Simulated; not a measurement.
Reactions of `O[SiH2][SiH2]O[SiH3]`.

Calculated with an electronic-structure code (gas phase, PBE0-D4/def2-TZVP geometries, no zero-point term in ΔE). CCSD(T)/CBS adds triple-zeta CCSD(T) − MP2 to the extrapolated MP2 energy (def2 sets, frozen cores). This one scheme is used for every species. Double bonds are as drawn, so ΔE can hold a change between cis and trans. DFT in def2-TZVPP. Elements past krypton have def2 core potentials. For Cd outer-core shells are correlated without core-valence functions, which leaves a few kJ/mol of doubt a bond. One conformer a species, not always the lowest.

| reaction | r2SCAN-D4 (kJ/mol) | ωB97M-V (kJ/mol) | B2PLYP (kJ/mol) | PBE-D4 (kJ/mol) | CCSD(T)/CBS(def2) (kJ/mol) |
| --- | --- | --- | --- | --- | --- |
| `O[SiH2][SiH2]O[SiH3]` + H₂S → `O[SiH2][SiH2]S` + silanol | 33 | 37 | 40 | 23 | 38 |
| `O[SiH2][SiH2]O[SiH3]` + `C=N[SiH2]N` → `C=N[SiH2]N[SiH3]` + `O[SiH2][SiH2]O` | 48 | 46 | 50 | 43 | 47 |
| `O[SiH2][SiH2]O[SiH3]` + `C[SiH](O)O` → `C[SiH](O)O[SiH2]O` + disiloxane | -142 | -150 | -151 | -118 | -148 |
| `O[SiH2][SiH2]O[SiH3]` + NH₃ → `N[SiH2]O[SiH3]` + silanol | -75 | -85 | -87 | -58 | -80 |
| `O[SiH2][SiH2]O[SiH3]` + `N[SiH](O)O` → `O[SiH2]N[SiH](O)O` + disiloxane | -93 | -103 | -100 | -76 | -98 |
| `O[SiH2][SiH2]O[SiH3]` + `[NH2][AlH2]` → `[AlH2][NH][SiH2]O[SiH3]` + silanol | -82 | -92 | -92 | -65 | -90 |
| `O[SiH2][SiH2]O[SiH3]` + H₂ → `[SiH3]O[SiH2][SiH3]` + H₂O | 60 | 57 | 56 | 52 | 54 |
| `O[SiH2][SiH2]O[SiH3]` + `B/C=C/O` → `B/C=C/O[SiH3]` + `O[SiH2][SiH2]O` | 33 | 31 | 30 | 32 | 30 |
| `O[SiH2][SiH2]O[SiH3]` + `[OH][Cd][OH]` → `[OH][Cd][O][SiH3]` + `O[SiH2][SiH2]O` | -4 | -7 | -7 | 0 | -4 |
| `O[SiH2][SiH2]O[SiH3]` → `O[SiH2][SiH2]O` + `[SiH2]` | 356 | 331 | 336 | 329 | 338 |

Largest T1 diagnostic: 0.017, for `[OH][Cd][OH]`.

Wall times of runs on species here (2 to 14 atoms): PBE-D4/def2-TZVPP single point (24 runs), 0.1 to 14 s each on 2 to 4 threads, plus one NVIDIA H100 GPU for 2 of the runs; PBE0-D4/def2-TZVP vibrational analysis (20 runs), 0.15 s to 4 min each on 2 to 4 threads. They ran on various AMD EPYC, Arm Neoverse and Intel Xeon processors (where recorded). Some hosts and some GPUs were shared with other jobs. The program was a development build.
